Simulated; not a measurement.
Values are calculated unless marked as measured or tabulated.
Species: Sr7+. Configuration: [Ar] 3d9 4s2 4p1 4f1 (not the ground configuration).

Level of theory: scalar-relativistic Kohn-Sham, SCAN, spin-unpolarised, spherical densities, finite nucleus; meta-GGA in the generalised Kohn-Sham scheme; Fermi nuclear charge, rms radius 4.224 fm (a radial shooting solver on a logarithmic mesh with Libxc functionals).

Energy parts (hartree):
total: -3158.99898
kinetic: 3240.33001
electron-nucleus: -7461.79066
Hartree: 1163.36870
exchange-correlation: -100.90702

Orbitals (lengths in bohr, moments of r in powers of bohr; <r^-3> diverges for s and p1/2; r(max) is where P^2 peaks):
orbital  occ.  eigenvalue (hartree)      <r>  <r^-3>   r(max)
1s          2             -592.3006  0.03917       -  0.02554
2s          2             -85.06772   0.1722       -   0.1449
2p          6             -76.07137   0.1503    1805   0.1161
3s          2             -17.30987   0.4849       -   0.4327
3p          6             -14.35838   0.4894   289.5   0.4272
3d          9              -9.53865   0.4798   37.37   0.3714
4s          2              -5.24270    1.190       -    1.100
4p          1              -4.39852    1.278   50.51    1.173
4f          1              -1.97677    1.901  0.4270    1.655

The highest occupied level is 4f at -53.791 eV. The electron density at the nucleus is 6.201e+04 e/bohr^3 (large components only).

Timing: the calculation behind this needed 0.13 s (wall time) on one thread of Arm Neoverse N1. The host was shared, so the time is rough.
